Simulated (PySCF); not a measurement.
Isomers of C3H8Si. Gas-phase values, no solvent. One relaxed conformer stands for each flexible species; it need not be the lowest. Strings in code marks are SMILES.

The T1 excitation (TDA) from two functionals at the same geometries (PBE0-D3(BJ)/def2-TZVP), both in PySCF: PBE-D3(BJ)/def2-TZVP and ωB97X-D3(BJ)/def2-TZVP. Excitations are Tamm–Dancoff values on a coarser integration grid. The basis has no diffuse functions, so Rydberg states are missing or too high.

```json
[
 {"species": "`C(C)C=[SiH2]` (C–C–C–Si torsion 119°)", "PBE-D3(BJ)/def2-TZVP (eV)": "2.54", "ωB97X-D3(BJ)/def2-TZVP (eV)": "2.65"},
 {"species": "`[C@@H]1([SiH2]C1)C`", "PBE-D3(BJ)/def2-TZVP (eV)": "4.55", "ωB97X-D3(BJ)/def2-TZVP (eV)": "5.17"},
 {"species": "`C=[Si](C)C`", "PBE-D3(BJ)/def2-TZVP (eV)": "3.11", "ωB97X-D3(BJ)/def2-TZVP (eV)": "3.37"},
 {"species": "`C1C([SiH3])C1`", "PBE-D3(BJ)/def2-TZVP (eV)": "6.94", "ωB97X-D3(BJ)/def2-TZVP (eV)": "8.22"},
 {"species": "`C1C[SiH2]C1`", "PBE-D3(BJ)/def2-TZVP (eV)": "6.00", "ωB97X-D3(BJ)/def2-TZVP (eV)": "6.96"},
 {"species": "`C=C[SiH2]C` (C–C–Si–C torsion 120°)", "PBE-D3(BJ)/def2-TZVP (eV)": "4.37", "ωB97X-D3(BJ)/def2-TZVP (eV)": "4.44"}
]
```

Over these rows, drawn at random from the members with no instability flagged (it was tested for open shells, ions and some series alone), PBE minus ωB97X-D3(BJ): mean -0.55 eV, from -1.27 eV to -0.07 eV.
